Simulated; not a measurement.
Values are calculated unless marked as measured or tabulated.
All-electron atom: Es in [Xe] 4f14 5d10 5f12 6s1 6p6 7s2 (not the ground configuration). Level of theory: Dirac Kohn-Sham, PBE, spin-unpolarised, spherical densities, finite nucleus; open shells are shared between the two j in proportion to 2j + 1; Fermi nuclear charge, rms radius 5.85 fm (estimated from 0.836 A^(1/3) + 0.57 fm) (a radial shooting solver on a logarithmic mesh with Libxc functionals).

Unscreened Slater integrals over Kohn-Sham orbitals (cm^-1). Large and small components are both included. Empty in this configuration: 7p1/2.

integral,value
"F0(5f7/2,5f7/2)",168810
"F2(5f7/2,5f7/2)",81624
"F4(5f7/2,5f7/2)",52719
"F6(5f7/2,5f7/2)",38522
"F0(5f7/2,7s1/2)",65369
"G3(5f7/2,7s1/2)",3623.3
"F0(5f7/2,5f5/2)",172250
"F2(5f7/2,5f5/2)",83529
"F4(5f7/2,5f5/2)",54026
"G2(5f7/2,5f5/2)",83390
"G4(5f7/2,5f5/2)",53956
"G6(5f7/2,5f5/2)",39457
"F0(5f7/2,6p3/2)",130700
"F2(5f7/2,6p3/2)",55531
"G2(5f7/2,6p3/2)",36208
"G4(5f7/2,6p3/2)",26418
"F0(5f7/2,7p1/2)",48025
"G4(5f7/2,7p1/2)",1424.6
"F0(7s1/2,7s1/2)",51133
"F0(7s1/2,5f5/2)",65595
"G3(7s1/2,5f5/2)",3241.8
"F0(7s1/2,6p3/2)",63483
"G1(7s1/2,6p3/2)",7474.6
"F0(7s1/2,7p1/2)",41930
"G1(7s1/2,7p1/2)",25066
"F0(5f5/2,5f5/2)",175860
"F2(5f5/2,5f5/2)",85622
"F4(5f5/2,5f5/2)",55480
"F0(5f5/2,6p3/2)",132250
"F2(5f5/2,6p3/2)",55124
"G2(5f5/2,6p3/2)",34537
"G4(5f5/2,6p3/2)",25426
"F0(5f5/2,7p1/2)",48120
"G2(5f5/2,7p1/2)",1490.5
"F0(6p3/2,6p3/2)",115060
"F2(6p3/2,6p3/2)",62431
"F0(6p3/2,7p1/2)",47200
"G2(6p3/2,7p1/2)",2162.5
"F0(7p1/2,7p1/2)",36610

The calculation behind this took 0.22 s of wall time on one thread (processor not recorded).
